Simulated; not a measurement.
Geometry optimisation of `[GeH3][CH]1BOB1`.

```yaml
crystal:
  periodic: [false, false, false]
  atoms:
    - {symbol: Ge, position_ang: [-1.508307, 0.483854, 0.162535]}
    - {symbol: C, position_ang: [0.291268, -0.201645, 0.612903]}
    - {symbol: B, position_ang: [1.416993, 0.542156, -0.200753]}
    - {symbol: O, position_ang: [1.440570, -0.274208, -1.349841]}
    - {symbol: B, position_ang: [0.825163, -1.200008, -0.482762]}
    - {symbol: H, position_ang: [-1.769997, 1.797004, 0.947949]}
    - {symbol: H, position_ang: [-2.575585, -0.569509, 0.563820]}
    - {symbol: H, position_ang: [-1.589785, 0.758898, -1.360367]}
    - {symbol: H, position_ang: [0.330728, -0.391557, 1.701558]}
    - {symbol: H, position_ang: [2.247409, 1.399262, 0.020236]}
    - {symbol: H, position_ang: [0.956842, -2.401346, -0.594678]}
basis:
  gaussian: {orbitals: def2-TZVP}
hamiltonian: {xc: pbe0, dispersion: d4}
relax: {f_tol: 0.005, max_steps: 150}
```

```sh
$ dft run in.yaml --threads 4 --pin off --events-out ev --progress --plain
```

Shortened log:

```
Functional definition: PBE0
mean field -61042.95042625 eV, -2243.2870517667 hartree, gradient 4.7e-5 eV, S^2 0.000000; 0 other end points of the search recorded, 0 dependent functions left out
relax step   1: F+E_penalty+E_count = -61043.15121959 eV  Δ(F+E_penalty+E_count) = +0.000e0 eV  max|allowed force component| = 8.338e-1 eV/Å  Δτ_max = 0.0000 Å  (26 SCF iters, accepted)
mean field -61042.98201853 eV, -2243.2882127616 hartree, gradient 1.1e-5 eV, S^2 0.000000; 0 other end points of the search recorded, 0 dependent functions left out
relax step   2: F+E_penalty+E_count = -61043.18348708 eV  Δ(F+E_penalty+E_count) = -3.227e-2 eV  max|allowed force component| = 3.244e-1 eV/Å  Δτ_max = 0.0278 Å  (34 SCF iters, accepted)
mean field -61042.98458729 eV, -2243.2883071619 hartree, gradient 1.1e-5 eV, S^2 0.000000; 0 other end points of the search recorded, 0 dependent functions left out
relax step   3: F+E_penalty+E_count = -61043.18622042 eV  Δ(F+E_penalty+E_count) = -2.733e-3 eV  max|allowed force component| = 8.406e-2 eV/Å  Δτ_max = 0.0136 Å  (34 SCF iters, accepted)
mean field -61042.98540849 eV, -2243.2883373405 hartree, gradient 1.1e-5 eV, S^2 0.000000; 0 other end points of the search recorded, 0 dependent functions left out
relax step   4: F+E_penalty+E_count = -61043.18702765 eV  Δ(F+E_penalty+E_count) = -8.072e-4 eV  max|allowed force component| = 4.776e-2 eV/Å  Δτ_max = 0.0171 Å  (33 SCF iters, accepted)
mean field -61042.98567322 eV, -2243.2883470692 hartree, gradient 1.1e-5 eV, S^2 0.000000; 0 other end points of the search recorded, 0 dependent functions left out
relax step   5: F+E_penalty+E_count = -61043.18725306 eV  Δ(F+E_penalty+E_count) = -2.254e-4 eV  max|allowed force component| = 1.650e-2 eV/Å  Δτ_max = 0.0037 Å  (35 SCF iters, accepted)
mean field -61042.98571072 eV, -2243.2883484472 hartree, gradient 1.1e-5 eV, S^2 0.000000; 0 other end points of the search recorded, 0 dependent functions left out
relax step   6: F+E_penalty+E_count = -61043.18727432 eV  Δ(F+E_penalty+E_count) = -2.126e-5 eV  max|allowed force component| = 1.063e-2 eV/Å  Δτ_max = 0.0013 Å  (25 SCF iters, accepted)
mean field -61042.98580052 eV, -2243.2883517473 hartree, gradient 1.1e-5 eV, S^2 0.000000; 0 other end points of the search recorded, 0 dependent functions left out
relax step   7: F+E_penalty+E_count = -61043.18730596 eV  Δ(F+E_penalty+E_count) = -3.164e-5 eV  max|allowed force component| = 2.850e-3 eV/Å  Δτ_max = 0.0053 Å  (34 SCF iters, accepted)
mean field -61042.98580052 eV, -2243.2883517473 hartree, gradient 1.3e-5 eV, S^2 0.000000; 1 other end points of the search recorded, 0 dependent functions left out
Total energy: -61043.18734311 eV, -2243.2957583010 hartree
Atom 0 at    -1.493603     0.478516     0.163835 Å, force     0.001789    -0.000443    -0.000282 eV/Å
Atom 1 at     0.292324    -0.199826     0.601780 Å, force    -0.002851     0.000455     0.002411 eV/Å
Atom 2 at     1.415909     0.540801    -0.196450 Å, force     0.002070     0.001916    -0.002200 eV/Å
Atom 3 at     1.462336    -0.286386    -1.319729 Å, force    -0.000304    -0.000325     0.002377 eV/Å
Atom 4 at     0.824343    -1.199117    -0.478267 Å, force     0.000729    -0.001877    -0.002753 eV/Å
Atom 5 at    -1.754920     1.779757     0.941714 Å, force     0.000092     0.000125    -0.000267 eV/Å
Atom 6 at    -2.552195    -0.564501     0.561449 Å, force     0.000011    -0.000177    -0.000268 eV/Å
Atom 7 at    -1.582813     0.753748    -1.345829 Å, force    -0.000659     0.000016     0.001060 eV/Å
Atom 8 at     0.333844    -0.387524     1.673273 Å, force    -0.000955     0.000234     0.000818 eV/Å
Atom 9 at     2.204827     1.410290     0.016580 Å, force    -0.000050    -0.000329    -0.000478 eV/Å
Atom 10 at     0.915247    -2.382857    -0.597757 Å, force     0.000128     0.000405    -0.000417 eV/Å
Dipole moment:    -0.118185    -0.001815     0.259210 e Å
```

Run time 17 s (4 threads of a server CPU on a shared host); peak host memory 0.62 GiB.

Hardware for the timed runs behind this: 4 threads of Intel Xeon 6975P-C. The machines were shared with other jobs. The program was a development build.
